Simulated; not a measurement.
Consider the formal exchange of groups at a Ge–C bond: `[SiH3][GeH2][CH2]S` + `BC` → `C[BH][GeH2][SiH3]` + CH₃SH.

Program: an electronic-structure code. Geometries: PBE0-D4/def2-TZVP. ΔE: electronic, gas phase. CCSD(T)/CBS is the MP2 limit (def2-TZVPP, def2-QZVPP) plus CCSD(T) − MP2 in def2-TZVPP, frozen cores. This one scheme is used for every species. Functionals use def2-TZVPP. B3LYP here is the variant with VWN-RPA as its local correlation; programs differ in this. For Ge outer-core shells are correlated without core-valence functions, which leaves a few kJ/mol of doubt a bond. Scalar relativity is left out up to krypton. Each species was taken in one conformer, which may not be the lowest.

`[SiH3][GeH2][CH2]S`:

Cartesian coordinates in Å:
```
Si 0.802 0.611 -1.674
Ge -0.907 -0.361 -0.331
C -0.556 0.100 1.550
S 1.143 -0.295 2.026
H 1.091 1.982 -1.175
H 0.344 0.705 -3.087
H 2.044 -0.201 -1.631
H -0.881 -1.900 -0.438
H -2.316 0.119 -0.739
H -1.272 -0.369 2.226
H -0.644 1.181 1.667
H 1.152 -1.571 1.606
```

`BC`:

Z-matrix (Å, degrees):
```
C
B 1 1.548
H 1 1.091 2 115.2
H 1 1.105 2 103.3 3 -114.8
H 1 1.091 2 115.2 3 130.4
H 2 1.199 1 120.9 3 -157.0
H 2 1.199 1 120.9 3 26.7
```

`C[BH][GeH2][SiH3]`:

Cartesian coordinates in Å:
```
C -0.057 -0.094 -2.266
B 0.653 0.542 -1.044
Ge 0.882 -0.441 0.746
Si -0.960 0.188 2.133
H 0.777 -0.420 -2.912
H -0.660 -0.981 -2.067
H -0.624 0.620 -2.870
H 1.086 1.657 -1.130
H 2.169 -0.077 1.511
H 0.829 -1.977 0.610
H -2.243 -0.170 1.470
H -0.952 1.657 2.370
H -0.898 -0.505 3.448
```

CH₃SH:

Cartesian coordinates in Å:
```
C 0.367 0.096 -0.312
S -1.281 -0.478 0.153
H 0.501 1.153 -0.086
H 0.443 -0.041 -1.391
H 1.146 -0.495 0.168
H -1.177 -0.234 1.468
```

(1) Is it downhill or uphill in electronic energy at CCSD(T)/CBS, and by how much? (Best estimate.)

(2) What do these levels give: r2SCAN-D4, B3LYP-D4, B2PLYP, PBE0, SCS-MP2/def2-TZVPP, HF/CBS(def2)? (An estimate is asked.)

Largest T1 diagnostic among the species: 0.012.

Results:

(1) Computed: Downhill: ΔE = -3.8 kcal/mol.

(2) The program gave: r2SCAN-D4 -5.4, B3LYP-D4 -4.1, B2PLYP -4.2, PBE0 -6.0, SCS-MP2/def2-TZVPP -2.2, HF/CBS(def2) -3.4 kcal/mol.

From PBE to PBE0 (25 % exact exchange), in def2-TZVPP and without D4, ΔE moves by +0.7 kcal/mol. The D4 term adds +1.4 kcal/mol with B3LYP and +0.7 kcal/mol with PBE0; it sums over pairs of atoms, weighted by their polarisabilities, and B3LYP, whose exchange is more repulsive, gets the larger term.

Wall times of runs on species here (6 to 13 atoms): PBE0-D4/def2-TZVPP single point (4 runs), 0.35 to 4.1 s each on 2 to 4 threads; r2SCAN-D4/def2-TZVPP single point (4 runs), 0.65 to 6 s each on 2 to 4 threads; CCSD(T)/def2-QZVPP single point (2 runs), 6.5 to 14 s each on 2 to 4 threads, plus one NVIDIA H100 GPU for one of the runs; PBE0-D4/def2-TZVP relaxation (4 runs), 2.7 to 30 s each on 2 to 4 threads; PBE0-D4/def2-TZVP vibrational analysis (3 runs), 7.5 s to 4.1 min each on 2 to 4 threads; CCSD(T)/def2-TZVPP single point (4 runs), 1.4 s to 4.5 min each on 2 to 4 threads. They ran on various Arm Neoverse and Intel Xeon processors (where recorded). Some hosts and some GPUs were shared, so the times are rough. The program was a development build.
